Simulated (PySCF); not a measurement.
An excited-state job on `FC(F)[BH2-][AsH3+]`.

Computed with TDDFT wB97X-D/def2-SVPD, vertical, gas phase, core orbitals frozen in the response (PySCF 2.14.0, density-fitted response routines). Geometry: GFN2-xTB. A driver script takes a list of jobs; this job's settings line and coordinates (Å) are shown.

Input:
```
{"job": {"kind": "uv", "xc": "wB97X-D", "basis": "def2-SVPD", "nstates": 8, "ntriplets": 3}, "charge": 0, "multiplicity": 1}
F     -1.496979     0.380833     1.117569
C     -1.303716     0.557345    -0.240454
F     -0.637902     1.768455    -0.299744
B     -0.335846    -0.622402    -0.809611
As     1.262326    -0.279212     0.481009
H     -2.294754     0.719447    -0.682304
H      0.049346    -0.424920    -1.912178
H     -0.742977    -1.712882    -0.590497
H      1.057865    -0.346913     1.942114
H      1.931901     1.037366     0.490449
H      2.516159    -1.074446     0.477683
```

Question: Estimate the output.

Answer: 
```
coarse grid: 43128 points
cycle   1  E = -2501.5257036928  dE = -2.625e-01  |g| = 7.095e-01  |ddm| = 4.181e+00
cycle   2  E = -2501.5313682326  dE = -5.665e-03  |g| = 7.800e-01  |ddm| = 1.439e+00
cycle   3  E = -2501.6223866619  dE = -9.102e-02  |g| = 6.060e-02  |ddm| = 7.162e-01
cycle   4  E = -2501.6231836274  dE = -7.970e-04  |g| = 2.544e-02  |ddm| = 1.494e-01
cycle   5  E = -2501.6233039728  dE = -1.203e-04  |g| = 5.634e-03  |ddm| = 5.526e-02
cycle   6  E = -2501.6233100153  dE = -6.043e-06  |g| = 1.221e-03  |ddm| = 1.413e-02
final grid: 90936 points
cycle   7  E = -2501.6234477521  dE = -1.234e-06  |g| = 9.157e-04  |ddm| = 9.012e-03
cycle   8  E = -2501.6234478333  dE = -8.123e-08  |g| = 8.677e-04  |ddm| = 2.300e-03
cycle   9  E = -2501.6234479601  dE = -1.267e-07  |g| = 1.147e-04  |ddm| = 8.364e-04
cycle  10  E = -2501.6234479640  dE = -3.939e-09  |g| = 4.437e-05  |ddm| = 2.492e-04
cycle  11  E = -2501.6234479649  dE = -9.145e-10  |g| = 8.526e-06  |ddm| = 1.507e-04
converged SCF energy = -2501.6234479649

Static polarisability (au): isotropic 61.404, principal 54.647 57.265 72.300

Singlet excitations
state   eV       nm        f      main configurations
  1   7.7575    159.8   0.01500   H->L 0.84
  2   7.9961    155.1   0.02649   H->L+2 0.57, H->L+1 0.29
  3   8.0017    154.9   0.01083   H->L+1 0.65, H->L+2 0.26
  4   8.2575    150.1   0.01272   H-1->L 0.70
  5   8.3679    148.2   0.10321   H-2->L 0.46, H-1->L+1 0.28, H->L+3 0.15
  6   8.5039    145.8   0.00224   H-1->L+2 0.46, H-2->L+1 0.37, H-1->L 0.11
  7   8.5938    144.3   0.04012   H-2->L+2 0.65, H->L+3 0.23
  8   8.6199    143.8   0.00846   H-2->L+1 0.47, H-1->L+2 0.41

Triplet excitations (Tamm-Dancoff, eV): 7.3768 7.6492 7.6641
```

The SCF starts on a coarse grid where the log names one; the energy can jump when the final grid takes over, and dE then counts from the start density on the new grid. H and L stand for HOMO and LUMO; the number after each pair is its weight.

Question: Which computed singlet has the largest oscillator strength, and what do all of them sum to?

Answer: State 5 at 8.37 eV (148 nm), f = 0.103; the 8 states sum to 0.219.

Main results: HOMO -10.35 eV, LUMO 1.51 eV; lowest singlet 7.76 eV; lowest triplet 7.38 eV (Tamm–Dancoff); mean polarisability 61.4 au.

 The wB97X-D/def2-SVPD calculation is non-relativistic and has no spin–orbit coupling, an omission that weighs most on arsenic.

Rough CPU time on one thread of a shared machine: about 26 s.

One conformer stands for the species.
Labels such as C1 count atoms from 1, the log's own numbers from 0.

Note: wB97X-D ran without an empirical dispersion term, which enters the total energy and its gradient alone.

The TDDFT wB97X-D/def2-SVPD run behind this (11 atoms in its input) needed 26 s on one thread (processor not recorded).
